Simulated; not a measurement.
## Nudged elastic band run: FH₄MgOSi, charge +1

The input (input.yaml):

```yaml
crystal:
  periodic: [false, false, false]
  atoms:
    - { symbol: O, position_ang: [-0.854337, 0.091339, -0.352744] }
    - { symbol: Si, position_ang: [0.443273, 0.602196, 0.857271] }
    - { symbol: Mg, position_ang: [1.662114, -1.470336, -0.101606] }
    - { symbol: F, position_ang: [0.312583, -1.763543, -1.332892] }
    - { symbol: H, position_ang: [-1.564931, 0.656653, -0.721456] }
    - { symbol: H, position_ang: [-0.531469, -0.740201, -0.955942] }
    - { symbol: H, position_ang: [0.808634, 1.995287, 0.435415] }
    - { symbol: H, position_ang: [-0.275878, 0.628605, 2.171943] }
total_charge: 1
basis:
  gaussian: { orbitals: def2-SVP }
hamiltonian:
  xc: pbe
neb:
  order_check: false
  images: 5
  f_tol: 0.05
  max_iterations: 60
  initial_path: idpp
  final_atoms:
    - { symbol: O, position_ang: [-1.31378783, 0.54772935, -0.38266046] }
    - { symbol: Si, position_ang: [0.36090018, 0.42780909, 0.57319907] }
    - { symbol: Mg, position_ang: [1.56054943, -1.77495588, -0.21956388] }
    - { symbol: F, position_ang: [2.20702937, -3.25502143, -0.91557926] }
    - { symbol: H, position_ang: [-2.08267553, 0.95880843, 0.07324378] }
    - { symbol: H, position_ang: [-1.33803722, 0.82010451, -1.32682999] }
    - { symbol: H, position_ang: [0.89818382, 1.79984453, 0.27356341] }
    - { symbol: H, position_ang: [-0.29217324, 0.4756814, 1.92461632] }
```

Run as:

```bash
$ dft run input.yaml --threads 1 --pin off --max-ram 2048MiB --backend cpu --events-out ev --progress --plain --runs-dir out
```

Output, in part (warnings, iteration lines, the closing report on the highest movable image, with atoms numbered from 0):

```
NEB end point (image 0): max|allowed force component| = 9.364e-3 eV/Å (the criterion of neb.relax_end_points is 1.000e-2)
NEB end point (image 6): max|allowed force component| = 5.999e-3 eV/Å (the criterion of neb.relax_end_points is 1.000e-2)
NEB iter   1: max|band force component| = 2.059e0 eV/Å  barrier→ = 0.4937 eV  barrier← = 0.2249 eV  Δτ_max = 0.1568 Å  (187 SCF iters)
NEB iter   2: max|band force component| = 8.136e-1 eV/Å  barrier→ = 0.3803 eV  barrier← = 0.1116 eV  Δτ_max = 0.1419 Å  (138 SCF iters)
NEB iter   3: max|band force component| = 8.675e-1 eV/Å  barrier→ = 0.3766 eV  barrier← = 0.1079 eV  Δτ_max = 0.0728 Å  (132 SCF iters)
NEB iter   4: max|band force component| = 1.269e-1 eV/Å  barrier→ = 0.3609 eV  barrier← = 0.0921 eV  CI = image 3  Δτ_max = 0.1447 Å  (136 SCF iters)
NEB iter   5: max|band force component| = 5.386e-2 eV/Å  barrier→ = 0.3647 eV  barrier← = 0.0960 eV  CI = image 3  Δτ_max = 0.0519 Å  (137 SCF iters)
NEB iter   6: max|band force component| = 3.054e-2 eV/Å  barrier→ = 0.3646 eV  barrier← = 0.0959 eV  CI = image 3  Δτ_max = 0.0000 Å  (274 SCF iters)
Total energy: -18125.31851354 eV, -666.0931695905 hartree
Atom 0 at    -1.017581     0.446375    -0.282345 Å, force     0.009578    -0.007541     0.016742 eV/Å
Atom 1 at     0.569794     0.446682     0.798195 Å, force    -0.001646     0.005732     0.000545 eV/Å
Atom 2 at     1.451670    -1.829338    -0.108458 Å, force     0.006338     0.003816     0.010094 eV/Å
Atom 3 at     0.698840    -2.602776    -1.505764 Å, force    -0.007479    -0.002806    -0.010049 eV/Å
Atom 4 at    -1.681473     1.171118    -0.268354 Å, force     0.000832     0.000548    -0.004348 eV/Å
Atom 5 at    -1.060645    -0.028345    -1.142260 Å, force    -0.005161     0.001733    -0.011426 eV/Å
Atom 6 at     1.159591     1.767892     0.391223 Å, force    -0.001403    -0.001994    -0.000848 eV/Å
Atom 7 at    -0.120206     0.628391     2.117752 Å, force    -0.001059     0.000512    -0.000709 eV/Å
Dipole moment:     0.030473     0.621707     0.533465 e Å
```

The run converged. A vibrational analysis at the climbing image gives one clearly imaginary mode, 83i cm⁻¹: a first-order saddle point. Limits of this set-up: the dipole of an ion depends on the origin.

Final band (atoms are numbered from 1 in the order of the input):

| image | path coordinate (Å) | energy (kJ/mol) | dihedral H6–O1–Si2–Mg3 (°) |
| --- | --- | --- | --- |
| 0 | 0.00 | 0.0 | -5 |
| 1 | 0.50 | 15.6 | -11 |
| 2 | 1.00 | 31.3 | -18 |
| 3 | 1.50 | 35.2 | -27 |
| 4 | 2.17 | 32.4 | -42 |
| 5 | 2.83 | 27.9 | -57 |
| 6 | 3.50 | 25.9 | -76 |

Time of the run: 54 s on 1 thread of Intel(R) Xeon(R) 6975P-C (Granite Rapids), on a shared host, peak memory 0.17 GiB.
